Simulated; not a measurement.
Isolated molecules relaxed with PBE0-D4/def2-TZVP; ΔE leaves out vibrations. CCSD(T)/CBS adds triple-zeta CCSD(T) − MP2 to the extrapolated MP2 energy (def2 sets, frozen cores). This one scheme is used for every species. DFT in def2-TZVPP. One conformer a species, not always the lowest.

`[SiH3][C@@H]1N[Si@H]1Cl` + `N=CF` → `F/C=N/[SiH3]` + `Cl[SiH]1CN1`  (ligand exchange at the Si–C bond)

CCSD(T)/CBS gives -42.2 kJ/mol.

Problem. Another level gave -54.4 kJ/mol. Which?
A. revPBE-D4/def2-TZVPP
B. B2PLYP/def2-TZVPP
C. BHLYP/def2-TZVPP
D. PBE/def2-TZVPP

Solution. C. BHLYP -54.4, PBE -43.2, B2PLYP -49.8, revPBE-D4 -38.6 kJ/mol.

Largest T1 diagnostic among the species: 0.014.

The D4 term adds +5.4 kJ/mol with B3LYP and +3.1 kJ/mol with PBE0; it sums over pairs of atoms, weighted by their polarisabilities, and B3LYP, whose exchange is more repulsive, gets the larger term. At CCSD(T), def2-SVP lies +7.0 kJ/mol from the extrapolated value and def2-TZVPP −0.1 kJ/mol.

B3LYP here is the variant with VWN-RPA as its local correlation; programs differ in this.

CCSD(T)/CBS has its own doubt, a few kJ/mol and more with outer-core shells, so smaller differences from it don't rank the levels.

Wall times of runs on species here (5 to 11 atoms): revPBE-D4/def2-TZVPP single point (4 runs), 0.65 to 3 s each; PBE0-D4/def2-TZVP vibrational analysis (4 runs), 18 s to 2.9 min each. They ran on 2 to 4 threads of various AMD EPYC, Arm Neoverse and Intel Xeon processors (where recorded). Some hosts were shared with other jobs. The program was a development build.
